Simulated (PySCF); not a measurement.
How the electrostatic solvation energy scales with the dielectric constant

System: I$_{2}$Sb (SMILES [I][Sb+][I]), charge +1, singlet, at a GFN2-xTB geometry (core potentials on I, Sb). Level: PySCF with B3LYP/def2-SVP. Sums are taken with unrounded values, so a last digit can differ.

IEF-PCM at a fixed geometry gives E(solvent) - E(gas) = -56.36 kcal/mol in water (ε = 78.3553). Other solvents: dimethylsulfoxide (ε = 46.826), acetonitrile (ε = 35.688), tetrahydrofuran (ε = 7.4257).

Q: Estimate the other solvents by scaling with f(ε) = 1 - 1/ε (Born, for a charge).

A: f = 0.9872 for water; each estimate is -56.36 × f(ε)/0.9872.
| solvent | f(ε) | estimate (kcal/mol) | IEF-PCM run (kcal/mol) |
|---|---|---|---|
| dimethylsulfoxide | 0.9786 | -55.87 | -55.83 |
| acetonitrile | 0.9720 | -55.49 | -55.42 |
| tetrahydrofuran | 0.8653 | -49.40 | -48.96 |
A sphere with this energy has the Born radius q²f/(2|ΔE|) = 2.91 Å. Cavity and dispersion terms are in neither column.
